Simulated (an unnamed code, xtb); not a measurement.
Two isomers of C5H12NO+

We compare X, `CC/[N+](C)=C\OC`, a singlet, with Y, `CO[C@@H]1CCC[NH2+]1`, a singlet. Both are isolated ions in the gas phase, relaxed with B3LYP-D3(BJ)/def2-SVP; the shapes shown needn't be the lowest conformers.

X (Å):

```tsv
atom	x (Å)	y (Å)	z (Å)
C	-1.7996	-0.1046	2.0653
C	-1.5822	-0.2598	0.5637
C	-0.5563	1.8846	-0.2893
C	0.7864	-0.0848	0.0575
C	2.2552	-1.9269	0.3309
N	-0.3829	0.4790	0.0929
O	0.9395	-1.3149	0.4177
H	-0.9624	-0.5330	2.6354
H	-1.9268	0.9490	2.3556
H	-2.7151	-0.6427	2.3512
H	-2.4300	0.1389	-0.0107
H	-1.4492	-1.3136	0.2876
H	-1.2259	1.9446	-1.1594
H	-1.0055	2.4350	0.5494
H	0.4123	2.3354	-0.5396
H	1.6521	0.4983	-0.2875
H	2.5857	-1.9443	-0.7168
H	2.1279	-2.9475	0.7052
H	2.9621	-1.3744	0.9654
```

Y (Å):

```json
{"atom": "C", "x (Å)": "1.7139", "y (Å)": "-0.9657", "z (Å)": "2.4250"}
{"atom": "C", "x (Å)": "0.4980", "y (Å)": "-0.4421", "z (Å)": "0.4457"}
{"atom": "C", "x (Å)": "1.3818", "y (Å)": "-0.7442", "z (Å)": "-0.7635"}
{"atom": "C", "x (Å)": "1.6862", "y (Å)": "0.6419", "z (Å)": "-1.3411"}
{"atom": "C", "x (Å)": "0.3285", "y (Å)": "1.3377", "z (Å)": "-1.2843"}
{"atom": "N", "x (Å)": "-0.3009", "y (Å)": "0.7966", "z (Å)": "-0.0051"}
{"atom": "O", "x (Å)": "1.1724", "y (Å)": "0.0294", "z (Å)": "1.5557"}
{"atom": "H", "x (Å)": "2.1593", "y (Å)": "-0.4301", "z (Å)": "3.2714"}
{"atom": "H", "x (Å)": "2.4952", "y (Å)": "-1.5582", "z (Å)": "1.9213"}
{"atom": "H", "x (Å)": "0.9196", "y (Å)": "-1.6390", "z (Å)": "2.7914"}
{"atom": "H", "x (Å)": "-0.2165", "y (Å)": "-1.2462", "z (Å)": "0.7004"}
{"atom": "H", "x (Å)": "0.8292", "y (Å)": "-1.3644", "z (Å)": "-1.4879"}
{"atom": "H", "x (Å)": "2.2762", "y (Å)": "-1.3047", "z (Å)": "-0.4595"}
{"atom": "H", "x (Å)": "2.0794", "y (Å)": "0.6120", "z (Å)": "-2.3658"}
{"atom": "H", "x (Å)": "2.4163", "y (Å)": "1.1687", "z (Å)": "-0.7089"}
{"atom": "H", "x (Å)": "-0.3229", "y (Å)": "1.0369", "z (Å)": "-2.1156"}
{"atom": "H", "x (Å)": "0.3600", "y (Å)": "2.4329", "z (Å)": "-1.2309"}
{"atom": "H", "x (Å)": "-0.2122", "y (Å)": "1.4624", "z (Å)": "0.7763"}
{"atom": "H", "x (Å)": "-1.3006", "y (Å)": "0.5946", "z (Å)": "-0.1183"}
```

Energies in hartree; the thermal terms are from GFN2-xTB frequencies at re-optimised GFN2-xTB minima (ideal gas, soft modes damped towards free rotors, one conformer each, 298.15 K, 1 atm) and include the zero-point energy:

|  | X | Y |
| --- | --- | --- |
| E, CCSD(T)/def2-SVP | −326.333643 | −326.334979 |
| E, MP2/def2-SVP | −326.221823 | −326.225469 |
| E, MP2/def2-TZVPP | −326.827336 | −326.835107 |
| zero-point energy | 0.166559 | 0.170357 |
| H(298 K) − E | 0.176910 | 0.178918 |
| G(298 K) − E | 0.132454 | 0.138324 |

Correct the CCSD(T) difference for the basis set by the MP2 change, then work out ΔE, ΔE₀, ΔH and ΔG for X → Y in kJ/mol (1 Eh = 2625.50 kJ/mol) and the equilibrium ratio [Y]/[X].

1. Differences Y − X: CCSD(T) −0.001336, MP2 in the small set −0.003646, MP2 in the large set −0.007771 Eh.
2. ΔE = −0.001336 + (−0.007771 − (−0.003646)) = −0.005461 Eh = −14.34 kJ/mol.
3. ΔE₀ = ΔE + ΔZPE = −0.005461 + (+0.003798) Eh = −4.37 kJ/mol.
4. ΔH = ΔE + (+0.002008) Eh = −9.07 kJ/mol.
5. ΔG = ΔE + (+0.005870) Eh = +1.07 kJ/mol, so ΔS = (ΔH − ΔG)/T = −34.0 J/(mol K).
6. kT = 0.9442 mEh, so K = [Y]/[X] = exp(−ΔG/kT) = exp(−0.43) ≈ 0.65.

The two are too close for this level to say which is favoured. An error of 4 kJ/mol in ΔG would change K by a factor of 5. r2SCAN-D4/def2-SVP found them nearly level. GFN2-xTB, B3LYP-D3(BJ)/def2-SVP, HF/def2-SVP gave ΔE the other sign. Mirror images and further conformers aren't counted.

As drawn, Y has 2 C–C, 2 N–H in place of 1 C=N, 2 C–H. Structure X has no ring, Y a 5-membered ring.

Other levels gave ΔE = +25.9 (GFN2-xTB); −93.1 (HF/STO-3G, GFN2-xTB geometries); 0.0 (r2SCAN-D4/def2-SVP, GFN2-xTB geometries); +5.1 (B3LYP-D3(BJ)/def2-SVP); +6.2 (HF/def2-SVP); −9.6 (MP2/def2-SVP); −3.5 (CCSD(T)/def2-SVP) kJ/mol. The correlated steps freeze 7 core orbitals. Programs: unnamed code, xtb 6.7.1.

Wall-clock times with 19 atoms in the input: unnamed code (10 runs), 0.18 to 48 s each. They ran on 4 threads of Arm Neoverse V2. Each time covers all that its run computed. The hosts were shared, so the times are rough. The unnamed code was a development build.
